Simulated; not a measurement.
Reactions of `C[N](C)[Sn]([Cl])([N](C)C)[N](C)C`.

Gas-phase electronic energies from the program, PBE0-D4/def2-TZVP geometries. CBS: MP2 limit from def2 TZ/QZ plus the TZ coupled-cluster correction, frozen cores. Functionals use def2-TZVPP. def2 core potentials past Kr. For Ga, In, Mo, Se, Sn, Ti outer-core shells are correlated without core-valence functions, which leaves a few kJ/mol of doubt a bond. Scalar relativity is left out up to krypton. Each species was taken in one conformer, which may not be the lowest.

```
                                                                                                                             reaction  PBE-D4 (kJ/mol)  CCSD(T)/CBS(def2) (kJ/mol)
                          `C[N](C)[Sn]([Cl])([N](C)C)[N](C)C` + `[F][InH][Cl]` → `C[N](C)[SnH]([N](C)C)[N](C)C` + `[F][In]([Cl])[Cl]`               17                          16
    `C[N](C)[Sn]([Cl])([N](C)C)[N](C)C` + `[OH][Ti]([F])([F])[SeH]` → `C[N](C)[Sn]([OH])([N](C)C)[N](C)C` + `[F][Ti]([F])([Cl])[SeH]`               56                          58
              `C[N](C)[Sn]([Cl])([N](C)C)[N](C)C` + `[OH][Ga]([SH])[Cl]` → `C[N](C)[Sn]([Cl])([Cl])[N](C)C` + `C[N](C)[Ga]([OH])[SH]`              -18                         -17
`C[N](C)[Sn]([Cl])([N](C)C)[N](C)C` + `C[N]=[Mo](=[O])([OH])[Cl]` → `C[N](C)[Sn]([Cl])([Cl])[N](C)C` + `C[N]=[Mo](=[O])([OH])[N](C)C`              -48                         -41
      `C[N](C)[Sn]([Cl])([N](C)C)[N](C)C` + `[OH][Sn]([OH])([F])[F]` → `C[N](C)[Sn]([F])([N](C)C)[N](C)C` + `[OH][Sn]([OH])([F])[Cl]`                1                           2
```

Largest T1 diagnostic: 0.024, for `[F][Ti]([F])([Cl])[SeH]`.

Wall-clock times of runs on species here (4 to 30 atoms): PBE0-D4/def2-TZVPP single point (15 runs), 1 to 27 s each on 2 to 11 threads, plus one NVIDIA H100 GPU for 7 of the runs; CCSD(T)/def2-TZVPP single point (15 runs), 3.8 s to 6.8 min each on 2 to 11 threads, plus one NVIDIA H100 GPU for 9 of the runs. They ran on various AMD EPYC, Arm Neoverse and Intel Xeon processors (where recorded). Some hosts and some GPUs were shared, and the program was a development build.
